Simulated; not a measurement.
Reactions of C3H11BSi, SMILES `CCB(C)[SiH3]`.

Computed with an electronic-structure code on PBE0-D4/def2-TZVP structures; ΔE is electronic, products minus reactants. CCSD(T)/CBS adds triple-zeta CCSD(T) − MP2 to the extrapolated MP2 energy (def2 sets, frozen cores). This one scheme is used for every species. DFT in def2-TZVPP. Elements past krypton have def2 core potentials. For Ge, Sn outer-core shells are correlated without core-valence functions, which leaves a few kJ/mol of doubt a bond. Scalar relativity is left out up to krypton. Each species was taken in one conformer, which may not be the lowest.

| reaction | PBE-D4 (kJ/mol) | ωB97X-V (kJ/mol) | CCSD(T)/CBS(def2) (kJ/mol) |
| --- | --- | --- | --- |
| `CCB(C)[SiH3]` + `C=N` → `C=NB(C)[SiH3]` + ethane | -142 | -122 | -122 |
| `CCB(C)[SiH3]` + `[SiH3]SCS` → `CSCS[SiH3]` + `CB(C)[SiH3]` | -19 | -15 | -14 |
| `CCB(C)[SiH3]` + `[CH3][Ge][NH2]` → `C[CH2][Ge][NH2]` + `CB(C)[SiH3]` | 0 | 1 | 1 |
| `CCB(C)[SiH3]` + `C[Si](O)(F)Cl` → `CCO[Si](C)(F)Cl` + `CB[SiH3]` | 82 | 73 | 81 |
| `CCB(C)[SiH3]` + `NBO` → `NBO[SiH3]` + `CBCC` | -86 | -108 | -109 |
| `CCB(C)[SiH3]` + `C[Si](O)(F)F` → `CCO[Si](C)(F)F` + `CB[SiH3]` | 83 | 75 | 84 |
| `CCB(C)[SiH3]` + `[OH][Sn][OH]` → `[OH][Sn][O][SiH3]` + `CBCC` | -103 | -126 | -126 |
| `CCB(C)[SiH3]` + `O[SiH2][AlH2]` → `[AlH2][SiH2]O[SiH3]` + `CBCC` | -100 | -123 | -123 |
| `CCB(C)[SiH3]` + `OB(O)Cl` → `OB(Cl)O[SiH3]` + `CBCC` | -85 | -108 | -109 |
| `CCB(C)[SiH3]` + `FC[SiH2]S` → `FC([SiH3])[SiH2]S` + `CBCC` | -2 | -9 | -9 |

Largest T1 diagnostic: 0.018, for `[OH][Sn][OH]`.

Wall-clock times of runs on species here (5 to 16 atoms): PBE-D4/def2-TZVPP single point (25 runs), 0.75 to 8.5 s each on 2 to 4 threads, plus one NVIDIA H100 GPU for 2 of the runs; PBE0-D4/def2-TZVP vibrational analysis (19 runs), 11 s to 4 min each on 2 to 4 threads. They ran on various AMD EPYC, Arm Neoverse and Intel Xeon processors (where recorded). Some hosts and some GPUs were shared with other jobs. The program was a development build.
